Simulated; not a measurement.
A geometry relaxed with PBE0-D3(BJ)/def2-TZVPD, charge -1, multiplicity 1:

```xyz
5

B      0.8853    -0.4389     0.3009
N     -0.4669    -0.0963     0.0191
H      1.5964     0.4717    -0.1426
H     -1.2324    -0.6862     0.2848
H     -0.7824     0.7497    -0.4622
```

Problem. Write the SMILES and the bond lengths and angles.

Solution. `[BH-]N`
Bonds (Å): B1–N2 1.423, B1–H3 1.238, N2–H4 1.002, N2–H5 1.023. Bond angles (°): N2–B1–H3 107.3, B1–N2–H4 122.1, B1–N2–H5 125.8, H4–N2–H5 112.1.
